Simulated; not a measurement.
Values are calculated unless marked as measured or tabulated.
Correlation energies from several functionals, in hartree. Species: Rb [Kr] 5s1; N [He] 2s2 2p3; Rg [Rn] 5f14 6d10 7s1; Sr [Kr] 5s2; Ge4+ [Ar] 3d10. Level of theory: non-relativistic Kohn-Sham, LDA (Slater exchange, Perdew-Wang correlation), spin-polarised, spherical densities, point nucleus (a radial shooting solver on a logarithmic mesh with Libxc functionals). Every spin shell is full or empty, so the densities are truly spherical. Functionals are evaluated on that one density, not self-consistently.

| functional | Rb | N | Rg | Sr | Ge4+ |
|---|---|---|---|---|---|
| PW92 | -3.3448 | -0.42562 | -12.087 | -3.4412 | -2.6712 |
| VWN5 | -3.3599 | -0.42803 | -12.133 | -3.4563 | -2.6841 |
| Wigner | -1.9281 | -0.26708 | -6.0215 | -1.9977 | -1.5131 |
| Chachiyo | -3.2971 | -0.41197 | -11.967 | -3.3925 | -2.6335 |
| LYP | -1.7835 | -0.19225 | -6.1987 | -1.8359 | -1.4041 |
| P86 | -2.0484 | -0.19512 | -8.2103 | -2.1112 | -1.5953 |
| AM05 | -3.0920 | -0.37928 | -11.469 | -3.1804 | -2.4673 |
| TPSS | -1.7994 | -0.18282 | -7.3415 | -1.8517 | -1.4106 |
| B95 | -2.1626 | -0.18996 | -9.1893 | -2.2309 | -1.7061 |
| Tao-Mo | -1.7182 | -0.15162 | -7.2203 | -1.7675 | -1.3453 |

Cost: 5 timed runs behind this took 0.15 to 0.53 s of wall time each (median 0.28 s), on one thread (processor not recorded).
